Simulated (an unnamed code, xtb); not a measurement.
Final energies of C2H9FSi2 (drawn as C[Si@H]([SiH3])CF), multiplicity 1 in kcal/mol relative to the start "force-field geometry of the drawing", each level at its own relaxed geometry (xtb for GFN2-xTB, else the unnamed code in def2-TZVP; the unnamed code runs restricted). Saddle points were followed down their imaginary modes. A star marks a level that ends at another structure (bonds, symmetry or shape) than PBE0. These are local relaxations, not a global search.

The structure taken as zero, at PBE0/def2-TZVP:

```xyz
14

C     -0.8753     1.6059    -0.4106
Si    -0.0684     0.1923     0.5169
Si     2.0493    -0.3408    -0.3467
C     -1.1644    -1.3583     0.4164
F     -2.4424    -1.0769     0.8978
H     -0.9602     1.3822    -1.4766
H     -0.2989     2.5270    -0.3011
H     -1.8795     1.7817    -0.0177
H      0.0846     0.5486     1.9566
H      1.9516    -0.7376    -1.7797
H      2.6673    -1.4683     0.4043
H      2.9558     0.8365    -0.2539
H     -1.2666    -1.7109    -0.6161
H     -0.7531    -2.1812     1.0103
```
Charge 0, spin multiplicity 1.

Some of these ends are very flat (a mode under 20 cm⁻¹), so their symmetry is not resolved and earns no star.

```csv
start,ends at PBE0 as,GFN2-xTB,PBE,PBE0
"torsions set: Si3-Si2-C4-F5 = 0 deg, H6-C1-Si2-Si3 = 120 deg, C1-Si2-Si3-H10 = 120 deg","same bonds (C1); against the zero: another conformation, F–C–Si–Si torsions 60° against 179°",-0.9*,0.1,0.0
force-field geometry of the drawing,same bonds (C1),0.0,0.0,0.0
```

* torsions set: Si3-Si2-C4-F5 = 0 deg, H6-C1-Si2-Si3 = 120 deg, C1-Si2-Si3-H10 = 120 deg, GFN2-xTB: same bonds (C1); against PBE0: another conformation, C–Si–C–F torsions 175° against 64°.

torsions set: Si3-Si2-C4-F5 = 0 deg, H6-C1-Si2-Si3 = 120 deg, C1-Si2-Si3-H10 = 120 deg at PBE0: On the way the run lingered on a plateau 4.55 kcal/mol above its end.
